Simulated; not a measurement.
Input file for Pt(Cp)(Me)3 (C₈H₁₄Pt), SMILES [CH3][Pt+]([CH3])[CH3].c1[cH-]ccc1 (of its parts, which are bonded in the computed structure), neutral, multiplicity 1, PBE/def2-SVPD. Coordinates come from a B3LYP-D3(BJ)/def2-SVP optimisation. The geometry has at least one imaginary mode, so it is a saddle point at that level. The spin state was assumed, not searched. The isomer is the one that the SMILES or the coordinates give; other isomers of the formula were not compared. The def2 effective core potentials stand for the cores of Pt; spin–orbit coupling is left out.

Input:
```yaml
crystal:
  periodic: [false, false, false]
  atoms:
    - {symbol: Pt, position_ang: [0.25637080, 0.08857293, 0.02031742]}
    - {symbol: C, position_ang: [-1.41454859, -1.65621534, 0.37252216]}
    - {symbol: C, position_ang: [-1.39920872, -1.35382954, -1.03038287]}
    - {symbol: C, position_ang: [-1.86229708, -0.01634387, -1.18683742]}
    - {symbol: C, position_ang: [-2.13673077, 0.52204748, 0.10327111]}
    - {symbol: C, position_ang: [-1.86742308, -0.50605216, 1.06724091]}
    - {symbol: H, position_ang: [-1.13101895, -2.60562381, 0.82380472]}
    - {symbol: H, position_ang: [-1.12796098, -2.03809056, -1.83195255]}
    - {symbol: H, position_ang: [-1.96679669, 0.51387233, -2.13244659]}
    - {symbol: H, position_ang: [-2.52636117, 1.51569437, 0.31567948]}
    - {symbol: H, position_ang: [-1.99100280, -0.41778200, 2.14540182]}
    - {symbol: C, position_ang: [1.08462443, 1.23713923, 1.52705774]}
    - {symbol: H, position_ang: [1.05239825, 0.65998442, 2.46353081]}
    - {symbol: H, position_ang: [0.48544844, 2.15372391, 1.63523946]}
    - {symbol: H, position_ang: [2.12552918, 1.50962851, 1.30768905]}
    - {symbol: C, position_ang: [1.26322348, 1.30938017, -1.30627242]}
    - {symbol: H, position_ang: [0.71672084, 2.26143057, -1.38442335]}
    - {symbol: H, position_ang: [1.28526467, 0.81070348, -2.28710911]}
    - {symbol: H, position_ang: [2.29237006, 1.50952084, -0.97998718]}
    - {symbol: C, position_ang: [1.98653567, -1.04031064, 0.11223207]}
    - {symbol: H, position_ang: [2.02665007, -1.69004967, -0.77491941]}
    - {symbol: H, position_ang: [1.95199386, -1.65737154, 1.02279616]}
    - {symbol: H, position_ang: [2.88479082, -0.40922093, 0.13895017]}
basis:
  gaussian:
    orbitals: def2-SVPD
hamiltonian:
  xc: {name: PBE}
```

Log of the run:

```
WARN dft: RAYON_NUM_THREADS=2 ignored (pool sized by the plan → 2); use --threads N
Functional definition: PBE
integrals: 0.43 GiB planned
2586 factors; their error is unknown
mean field: 2.81 GiB planned
mean field evaluation 1: about -11726.2237 eV, gradient 1.1e2 eV
mean field evaluation 2: about -11664.8490 eV, gradient 1.9e2 eV
mean field evaluation 4: about -11754.2316 eV, gradient 2.4e1 eV
mean field evaluation 8: about -11755.5239 eV, gradient 1.5e-1 eV
mean field evaluation 16: about -11755.3800 eV, gradient 2.5e-3 eV
mean field -11755.38003951 eV, -432.0022483691 hartree, gradient 4.4e-5 eV, S^2 0.000000; 0 other end points of the search recorded, 0 dependent functions left out
reference -11755.38010654 eV, -432.0022508324 hartree; 40, 40 occupied and 267, 267 virtual orbitals, 2586 factors
Total energy: -11755.38010654 eV, -432.0022508324 hartree
```

The run converged.
